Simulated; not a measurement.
CH₆FGaOSi. Charge 0, multiplicity 1. The bonds changed during the relaxation, so this is another structure than the one it started from. Geometry: relaxed with PBE0-D4/def2-TZVP. It is one conformer, not always the lowest.

```xyz
11

C    -0.919    0.546   -1.005
Si   -0.287   -1.080   -0.396
F     1.326   -1.103   -0.471
Ga    1.194    0.789    3.208
O     1.374    1.153    1.439
H    -2.011    0.571   -0.944
H    -0.513    1.351   -0.389
H    -0.634    0.715   -2.046
H    -0.749   -2.213   -1.239
H    -0.662   -1.341    1.017
H     1.881    0.612    0.827
```

(1) What is the dipole moment at ωB97M-V/def2-TZVPP? (An estimate is asked.)

(2) And with PBE, r2SCAN, B3LYP? (An estimate is asked.)

(3) Give the Mulliken charges with ωB97M-V, PBE, r2SCAN in def2-TZVPP. (Best estimate.)

Results:

(1) The program gave: 0.84 D, with components (-0.76, -0.19, 0.31) D in this frame, pointing from negative to positive charge.

(2) The calculation gave: PBE 0.75 D, r2SCAN 0.77 D, B3LYP 0.89 D.

(3) Computed: 
```
atom  ωB97M-V    PBE  r2SCAN
  C1    -0.44  -0.37   -0.31
 Si2     0.50   0.50    0.59
  F3    -0.34  -0.31   -0.36
 Ga4     0.30   0.24    0.29
  O5    -0.45  -0.39   -0.46
  H6     0.11   0.10    0.07
  H7     0.14   0.12    0.10
  H8     0.12   0.11    0.08
  H9    -0.05  -0.08   -0.10
 H10    -0.06  -0.09   -0.10
 H11     0.17   0.17    0.19
```

B3LYP here is the variant with VWN-RPA as its local correlation; programs differ in this.

Wall times of runs on this molecule (11 atoms): PBE0-D4/def2-TZVPP single point, 16 s; wB97M-V/def2-TZVPP single point, 28 s; PBE0-D4/def2-TZVP relaxation, 4.6 min. They ran on 4 threads of Intel Xeon at 2.5 GHz. The hosts were shared, so the times are rough. The program was a development build.
